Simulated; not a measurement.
Pb3+, configuration [Xe] 4f14 5d9 6s1 7s1 (not the ground configuration).

All-electron calculation, Dirac Kohn-Sham, HCTH/407, spin-unpolarised, spherical densities, point nucleus; open shells are shared between the two j in proportion to 2j + 1. Program: a radial shooting solver on a logarithmic mesh with Libxc functionals.

Energy parts (hartree):
total: -20936.9455
kinetic: 24376.5791
electron-nucleus: -52885.3149
Hartree: 7972.7827
exchange-correlation: -400.9924

Orbitals (lengths in bohr, moments of r in powers of bohr):
orbital  occ.  eigenvalue (hartree)   <1/r>      <r^2>
1s1/2       2             -3233.975   101.4  0.0003573
2s1/2       2             -579.5804   25.07   0.005363
2p1/2       2             -556.7447   25.01   0.003774
2p3/2       4             -476.2775   19.97   0.004955
3s1/2       2             -140.3163   9.194    0.03474
3p1/2       2             -130.0046   9.104    0.03156
3p3/2       4             -112.0374   7.783    0.03790
3d3/2       4             -95.09294   7.686    0.02888
3d5/2       6             -91.26304   7.392    0.03059
4s1/2       2             -32.92898   3.907     0.1665
4p1/2       2             -28.46222   3.798     0.1688
4p3/2       4             -24.05420   3.340     0.2000
4d3/2       4             -16.77607   3.145     0.2075
4d5/2       6             -15.95150   3.042     0.2183
5s1/2       2              -6.74524   1.628     0.8102
4f5/2       6              -6.50775   2.705     0.2412
4f7/2       8              -6.32102   2.665     0.2479
5p1/2       2              -5.21116   1.508     0.9249
5p3/2       4              -4.37276   1.342      1.112
5d3/2     3.6              -2.22113   1.079      1.688
5d5/2     5.4              -2.11577   1.043      1.793
6s1/2       1              -1.58175  0.6476      4.497
7s1/2       1              -0.65893  0.3077      19.46

The highest occupied level is 7s1/2 at -17.930 eV. The density falls to 0.001 e/bohr^3 at r = 4.77 bohr.

The run behind this took 0.23 s of wall time on one thread (processor not recorded).
